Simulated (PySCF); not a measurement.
**Fr⁴³⁺: ionisation energy**

Fr⁴³⁺ [Kr] 4d8 (3F) → Fr⁴⁴⁺ [Kr] 4d7 (4F), as a difference of total energies. All numbers are calculated (PySCF 2.14, scalar relativity by spin-free X2C-1e, in an even-tempered Gaussian basis (18 s from 5 bohr⁻², ratio 2.5; 14 p from 6.4 bohr⁻², ratio 2.5; 9 d from 6.4 bohr⁻², ratio 2.5; 4 f from 31 bohr⁻², ratio 2.7; 3 g from 46 bohr⁻², ratio 2.7)). The calculations carry no spin-orbit coupling.

```
method  ionisation energy (eV)
   UHF                  2262.7
  PW91                  2264.9
 M06-L                  2265.9
```

Spin-orbit coupling is strong in these open shells (close to jj coupling). The scalar numbers leave it out and a first-order estimate fails, so it can dominate the gap to the real levels.

Breit and QED terms and the two-electron picture change are absent.

For comparison: 2247 ± 4 eV (theoretical estimate listed by NIST; NIST Atomic Spectra Database, ionization energies).
